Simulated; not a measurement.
Species: Br III. Configuration: [Ar] 3d10 4s2 4p3 (the NIST ground configuration).

Method: Dirac Kohn-Sham, PBE, spin-unpolarised, spherical densities, finite nucleus; open shells fill j = l - 1/2 first; Fermi nuclear charge, rms radius 4.1629 fm; computed with a radial shooting solver on a logarithmic mesh with Libxc functionals.

Energy parts (hartree):
part                       energy
total                 -2605.29610
kinetic                2671.62460
electron-nucleus      -6264.35711
Hartree                1078.93355
exchange-correlation    -91.49713

Orbitals (lengths in bohr, moments of r in powers of bohr; <r^-3> diverges for s and p1/2; r(max) is where P^2 peaks):
| orbital | occ. | eigenvalue (hartree) | <r^-3> | r(max) | small-component weight |
|---|---|---|---|---|---|
| 1s1/2 | 2 | -490.1482 | - | 0.02791 | 1.61e-02 |
| 2s1/2 | 2 | -64.54545 | - | 0.1593 | 3.18e-03 |
| 2p1/2 | 2 | -58.21282 | - | 0.1252 | 3.18e-03 |
| 2p3/2 | 4 | -56.46694 | 1298 | 0.1285 | 3.10e-03 |
| 3s1/2 | 2 | -9.62535 | - | 0.4841 | 7.67e-04 |
| 3p1/2 | 2 | -7.42308 | - | 0.4754 | 7.15e-04 |
| 3p3/2 | 4 | -7.17173 | 188.7 | 0.4841 | 6.95e-04 |
| 3d3/2 | 4 | -3.35297 | 23.89 | 0.4293 | 5.75e-04 |
| 3d5/2 | 6 | -3.31298 | 23.10 | 0.4320 | 5.69e-04 |
| 4s1/2 | 2 | -1.53365 | - | 1.391 | 1.26e-04 |
| 4p1/2 | 2 | -1.05022 | - | 1.565 | 9.58e-05 |
| 4p3/2 | 1 | -1.02646 | 17.95 | 1.592 | 9.31e-05 |

The highest occupied level is 4p3/2 at -27.931 eV. Summed over all electrons, <r^2> = 24.98 bohr^2, which gives a Langevin (diamagnetic) susceptibility term of -19.8 x 10^-6 cm^3/mol. The density falls to 0.001 e/bohr^3 at r = 3.54 bohr.

Run on one thread of a shared host, so times are rough (Arm Neoverse N1): 0.13 s of CPU time, 0.13 s wall, 14 iterations on 2198 mesh points.
